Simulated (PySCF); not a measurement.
Correlation energy of Fm⁶²⁺ (fermium, charge +62)

Starting occupation: [Kr] 4d2, 4d3/2 with m_j = +1/2, +3/2. All numbers are calculated (PySCF 2.14, X2C-1e with screened-nucleus spin-orbit coupling, Gaussian nucleus, in an uncontracted even-tempered set (16 s from 11 bohr⁻², ratio 2.8; 14 p from 15 bohr⁻², ratio 2.8; 9 d from 15 bohr⁻², ratio 2.8; 3 f from 53 bohr⁻², ratio 3)). Frozen: [Ar] 3d10; 10 electrons correlated; the 90 highest virtual spinors left out.

MP2 pair energies summed by pair of shells (mhartree):

```json
{"pair": "4p3/2-4p3/2", "energy": "-109.93", "share (%)": "40.1"}
{"pair": "4p1/2-4p3/2", "energy": "-48.71", "share (%)": "17.8"}
{"pair": "4d3/2-4p3/2", "energy": "-43.13", "share (%)": "15.7"}
{"pair": "4d3/2-4p1/2", "energy": "-18.92", "share (%)": "6.9"}
{"pair": "4p3/2-4s1/2", "energy": "-15.94", "share (%)": "5.8"}
{"pair": "4d3/2-4s1/2", "energy": "-10.23", "share (%)": "3.7"}
{"pair": "4p1/2-4s1/2", "energy": "-9.93", "share (%)": "3.6"}
{"pair": "4s1/2-4s1/2", "energy": "-6.85", "share (%)": "2.5"}
{"pair": "4p1/2-4p1/2", "energy": "-5.86", "share (%)": "2.1"}
{"pair": "4d3/2-4d3/2", "energy": "-4.43", "share (%)": "1.6"}
```

Total MP2 correlation energy: -273.92 mhartree.

At this charge the one-electron X2C treatment keeps the bare 1/r₁₂, with no two-electron picture change or Breit term. The effect here is smaller than on the frozen 1s shell.

Time and hardware: the PySCF run behind this took 0.84 s on one thread of Arm Neoverse V1. The host was shared with other jobs, which can slow a run. Work shared with other runs, such as the integrals, isn't counted.
